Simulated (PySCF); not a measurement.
Polarisability and C₆ of At⁻ (astatine, charge -1)

[Rn], closed-shell 1S. Computed with PySCF 2.14 in aug-cc-pwCVTZ-DK3 with one added diffuse shell each of s, d, f type (12s10p9d6f1g, 138 functions), with the spin-free X2C one-electron Hamiltonian (Gaussian nucleus). Coupled (time-dependent) response in atomic units; α is the mean over directions.

```json
{"method": "BP86", "mean α (bohr³)": "95.78", "C₆ (like pair)": "1515", "S(−4)": "3411"}
```

S(−4) is the Cauchy moment in α(ω) = α(0) + S(−4) ω² + …

α(iu) at BP86:

```csv
u (hartree),α(iu) (bohr³)
0,95.78
0.0500,88.34
0.100,73.81
0.200,49.75
0.300,35.20
0.500,20.22
0.750,12.08
1.00,8.194
1.50,4.689
2.00,3.146
3.00,1.764
5.00,0.8025
```

A single London oscillator, α(iu) = α/(1 + u²/ω²), gives C₆ = (3/4) ω α². Matching the computed C₆ needs ω = 4 × 1515 / (3 × 95.78²) = 0.220 hartree.

For an ion, C₆ is the dispersion term alone; charge-induced terms of lower order in 1/R come first.

Spin-orbit coupling, which splits the p, d and f shells strongly at this Z, is absent. The outer electron is barely bound at this level, so radii and moments hang on the diffuse functions.
